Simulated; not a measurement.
Lr5+, 98 electrons, occupied as [Rn] 5f12.

All-electron calculation, Dirac Kohn-Sham, BLYP, spin-unpolarised, spherical densities, point nucleus; open shells fill j = l - 1/2 first. Program: a radial shooting solver on a logarithmic mesh with Libxc functionals.

Energy parts (eV):
part                       energy
total                 -1028090.31
kinetic                1367505.19
electron-nucleus      -2749454.87
Hartree                 370042.11
exchange-correlation    -16182.75

Orbitals (lengths in bohr, moments of r in powers of bohr):
1s1/2: occ. 2; eigenvalue (eV) -153923.7; <r^4> 1.034e-07
2s1/2: occ. 2; eigenvalue (eV) -30120.21; <r^4> 0.00001316
2p1/2: occ. 2; eigenvalue (eV) -29121.83; <r^4> 7.256e-06
2p3/2: occ. 4; eigenvalue (eV) -22274.16; <r^4> 0.00001720
3s1/2: occ. 2; eigenvalue (eV) -7911.206; <r^4> 0.0004695
3p1/2: occ. 2; eigenvalue (eV) -7462.801; <r^4> 0.0003903
3p3/2: occ. 4; eigenvalue (eV) -5838.571; <r^4> 0.0007289
3d3/2: occ. 4; eigenvalue (eV) -5172.137; <r^4> 0.0004475
3d5/2: occ. 6; eigenvalue (eV) -4868.665; <r^4> 0.0005294
4s1/2: occ. 2; eigenvalue (eV) -2189.008; <r^4> 0.009049
4p1/2: occ. 2; eigenvalue (eV) -1981.606; <r^4> 0.008974
4p3/2: occ. 4; eigenvalue (eV) -1534.763; <r^4> 0.01553
4d3/2: occ. 4; eigenvalue (eV) -1219.341; <r^4> 0.01527
4d5/2: occ. 6; eigenvalue (eV) -1141.741; <r^4> 0.01758
4f5/2: occ. 6; eigenvalue (eV) -726.1443; <r^4> 0.01574
4f7/2: occ. 8; eigenvalue (eV) -704.2073; <r^4> 0.01682
5s1/2: occ. 2; eigenvalue (eV) -561.5193; <r^4> 0.1425
5p1/2: occ. 2; eigenvalue (eV) -474.7634; <r^4> 0.1628
5p3/2: occ. 4; eigenvalue (eV) -355.5694; <r^4> 0.2847
5d3/2: occ. 4; eigenvalue (eV) -231.4413; <r^4> 0.4186
5d5/2: occ. 6; eigenvalue (eV) -213.9306; <r^4> 0.4898
5f5/2: occ. 6; eigenvalue (eV) -74.6339; <r^4> 1.800
5f7/2: occ. 6; eigenvalue (eV) -71.7117; <r^4> 2.004
6s1/2: occ. 2; eigenvalue (eV) -130.2617; <r^4> 3.001
6p1/2: occ. 2; eigenvalue (eV) -102.7175; <r^4> 4.367
6p3/2: occ. 4; eigenvalue (eV) -81.3928; <r^4> 8.365

The highest occupied level is 5f7/2 at -71.712 eV. The density falls to 0.001 e/bohr^3 at r = 2.99 bohr. Summed over all electrons, <r^2> = 40.46 bohr^2, which gives a Langevin (diamagnetic) susceptibility term of -32 x 10^-6 cm^3/mol. For comparison, the ionisation energy in NIST's Atomic Spectra Database is 80 eV (theoretical). In exact Kohn-Sham theory the highest level is minus the ionisation energy, but local and semilocal functionals leave it too shallow, through self-interaction and a potential that decays too fast; potentials with the right tail come closer.

Beside tabulated values, note that spin-unpolarised runs miss the spin-polarisation part of the exchange energy of open shells.

Cost: the run behind this took 0.28 s of wall time on one thread (processor not recorded).
